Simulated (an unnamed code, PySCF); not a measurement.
Reaction (SMILES): N=[B] (BNH) → N=[B-] (an electron is taken up)
All structures are relaxed separately with B3LYP-D3(BJ) in the unnamed code; no conformer search.

Wanted: adiabatic electron affinity (electronic energy difference), positive where the reaction releases energy, in eV. Conventions: valence correlation only, UHF/UKS for unpaired electrons, spin-orbit terms neglected. Non-relativistic. Only the aug- sets hold the full diffuse shells that anions need, so the other rows hang on the basis. CBS(X,Y): correlation extrapolated as X^-3; Hartree-Fock from the larger set.

| level | program | adiabatic electron affinity (eV) |
|---|---|---|
| HF/def2-TZVPD | PySCF | 0.53 |
| HF/aug-cc-pVQZ | unnamed code | 0.54 |
| HF-D3(BJ)/def2-TZVPD | PySCF + dftd3 | 0.53 |
| HF-D4/def2-TZVPD | PySCF + dftd4 | 0.58 |
| PBE-D3(BJ)/def2-TZVPD | unnamed code + dftd3 | 1.71 |
| BLYP-D4/def2-TZVPD | unnamed code + dftd4 | 1.75 |
| r2SCAN/def2-TZVPD | unnamed code | 1.55 |
| BHLYP-D4/def2-TZVPD | unnamed code + dftd4 | 1.62 |
| PW6B95-D3(BJ)/def2-TZVPD | PySCF + dftd3 | 1.74 |
| PW6B95/def2-TZVPD | PySCF | 1.74 |
| HSE06/def2-TZVPD | unnamed code | 1.62 |
| MP2/STO-3G | unnamed code | -5.27 |
| MP2/def2-SVPD | unnamed code | 1.43 |
| SCS-MP2/aug-cc-pVDZ | unnamed code | 1.71 |
| CCSD/aug-cc-pVDZ | unnamed code | 1.62 |
| CCSD/cc-pVDZ | unnamed code | 0.81 |
| CCSD/CBS(def2-TZVPPD,def2-QZVPPD) | unnamed code | 1.67 |
| CCSD(T)/6-31G | unnamed code | -0.09 |
| CCSD(T)/cc-pVDZ | PySCF | 0.85 |
| CCSDT/cc-pVDZ | unnamed code | 0.84 |
| CCSD(T)/CBS(aug-cc-pVTZ,aug-cc-pVQZ) | unnamed code | 1.77 |
